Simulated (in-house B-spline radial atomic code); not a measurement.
Inner levels of livermorium as electrons are removed. A shift is the extra binding of the orbital against the neutral atom ([Rn] 5f14 6d10 7s2 7p4). Computed with a radial B-spline atomic code at the basis-set limit: non-relativistic Hartree-Fock, average of the configuration, point nuclei.

For ions that NIST doesn't list, the configuration is carried over from the isoelectronic series.

This level leaves out relativity, spin-orbit splitting included, which matters for heavy ions.

```csv
ion,configuration,shift of 3p (eV),shift of 4f (eV),shift of 4d (eV),radius of 3p (bohr),radius of 4f (bohr),radius of 4d (bohr),Σ<r²> (bohr²),change of density at nucleus (bohr⁻³)
Lv,[Rn] 5f14 6d10 7s2 7p4,0,0,0,0.12471,0.23615,0.25799,108.55,-
Lv+,[Rn] 5f14 6d10 7s2 7p3,?,?,?,?,?,?,?,?
Lv2+,[Rn] 5f14 6d10 7s2 7p2,?,?,?,?,?,?,?,?
Lv3+,[Rn] 5f14 6d10 7s2 7p1,25.761,25.75,25.747,0.12471,0.23615,0.25799,67.816,20.76
Lv4+,[Rn] 5f14 6d10 7s2,35.953,35.933,35.927,0.12471,0.23614,0.25799,58.599,29.01
Lv5+,[Rn] 5f14 6d10 7s1,47.631,47.603,47.595,0.12471,0.23614,0.25798,51.677,-17.33
Lv6+,[Rn] 5f14 6d9 7s1,65.785,65.65,65.609,0.12471,0.23613,0.25798,48.362,-
Lv7+,[Rn] 5f14 6d7 7s2,90.729,90.344,90.23,0.1247,0.23611,0.25797,47.846,104.13
Lv8+,[Rn] 5f14 6d6 7s2,110.46,109.91,109.75,0.1247,0.2361,0.25797,44.901,130.42
Lv9+,[Rn] 5f14 6d5 7s2,130.86,130.12,129.91,0.1247,0.23608,0.25796,42.177,157.39
Lv10+,[Rn] 5f14 6d5 7s1,145.54,144.75,144.52,0.1247,0.23607,0.25795,37.547,78.39
Lv11+,[Rn] 5f14 6d5,160.67,159.83,159.59,0.1247,0.23606,0.25795,33.194,-8.48
Lv12+,[Rn] 5f14 6d4,182.76,181.69,181.38,0.1247,0.23604,0.25794,31.15,6.79
Lv13+,[Rn] 5f14 6d3,?,?,?,?,?,?,?,?
Lv14+,[Rn] 5f14 6d2,228.73,227.12,226.65,0.12469,0.23599,0.25791,27.359,39.75
Lv15+,[Rn] 5f14 6d1,252.58,250.66,250.11,0.12469,0.23596,0.25789,25.593,57.42
Lv16+,[Rn] 5f14,277,274.74,274.09,0.12469,0.23593,0.25787,23.905,75.87
Lv17+,[Rn] 5f13,316.6,313.18,312.4,0.12468,0.23606,0.25777,23.042,124
Lv18+,[Rn] 5f12,357.13,352.46,351.54,0.12468,0.23595,0.25765,22.22,173.44
Lv19+,[Rn] 5f11,398.58,392.57,391.48,0.12467,0.23582,0.25753,21.434,224.19
Lv20+,[Rn] 5f10,440.94,433.49,432.21,0.12466,0.23568,0.2574,20.681,276.24
Lv21+,[Rn] 5f9,484.2,475.2,473.72,0.12466,0.23553,0.25726,19.96,329.6
```

Question: Fill in the row of Lv+.

Answer: shift of 3p (eV): 7.6612; shift of 4f (eV): 7.6597; shift of 4d (eV): 7.6593; radius of 3p (bohr): 0.12471; radius of 4f (bohr): 0.23615; radius of 4d (bohr): 0.25799; Σ<r²> (bohr²): 91.698; change of density at nucleus (bohr⁻³): 6.11.

Question: Fill in the row of Lv2+.

Answer: shift of 3p (eV): 16.299; shift of 4f (eV): 16.294; shift of 4d (eV): 16.292; radius of 3p (bohr): 0.12471; radius of 4f (bohr): 0.23615; radius of 4d (bohr): 0.25799; Σ<r²> (bohr²): 78.608; change of density at nucleus (bohr⁻³): 13.08.

Question: Fill in the row of Lv13+.

Answer: shift of 3p (eV): 205.45; shift of 4f (eV): 204.12; shift of 4d (eV): 203.74; radius of 3p (bohr): 0.12469; radius of 4f (bohr): 0.23602; radius of 4d (bohr): 0.25792; Σ<r²> (bohr²): 29.208; change of density at nucleus (bohr⁻³): 22.87.

Time and hardware: 22 timed runs behind this took 0.08 to 0.41 s of wall time each (median 0.15 s), on one thread (processor not recorded).
